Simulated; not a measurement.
Consider the ligand exchange at a B–Te bond: `OB(O)[TeH]` + `CCO` → `CCOB(O)O` + H₂Te.

Calculated with an electronic-structure code (gas phase, PBE0-D4/def2-TZVP geometries, no zero-point term in ΔE). CCSD(T)/CBS adds triple-zeta CCSD(T) − MP2 to the extrapolated MP2 energy (def2 sets, frozen cores). Functionals use def2-TZVPP. Elements past krypton have def2 core potentials. For Te outer-core shells are correlated without core-valence functions, which leaves a few kJ/mol of doubt a bond. One conformer a species, not always the lowest.

CCSD(T)/CBS gives -22.2 kcal/mol.

**Question.** Another level gave -23.6 kcal/mol. Which?
A. PBE0/def2-TZVPP
B. CCSD(T)/def2-TZVPP
C. r2SCAN-D4/def2-TZVPP
D. PBE/def2-TZVPP

**Answer.** B. CCSD(T)/def2-TZVPP -23.6, PBE0 -21.5, PBE -19.9, r2SCAN-D4 -22.6 kcal/mol.

Largest T1 diagnostic among the species: 0.012.

In def2-TZVPP, CCSD(T) changes the Hartree–Fock value by +5.0 kcal/mol (the triples alone add +1.1 kcal/mol) and MP2 changes it by +7.0 kcal/mol. From PBE to PBE0 (25 % exact exchange), in def2-TZVPP and without D4, ΔE moves by −1.7 kcal/mol.

CCSD(T)/CBS has its own doubt, a few kJ/mol and more with outer-core shells, so smaller differences from it don't rank the levels.

Wall-clock times of runs on species here (3 to 13 atoms): PBE0-D4/def2-TZVPP single point (4 runs), 0.25 to 3 s each on 2 threads, plus one NVIDIA H100 GPU for one of the runs; PBE0-D4/def2-TZVP vibrational analysis (3 runs), 1.5 to 92 s each on 2 threads. The processor was AMD EPYC 7R13 (where recorded). Some hosts and some GPUs were shared with other jobs. The program was a development build.
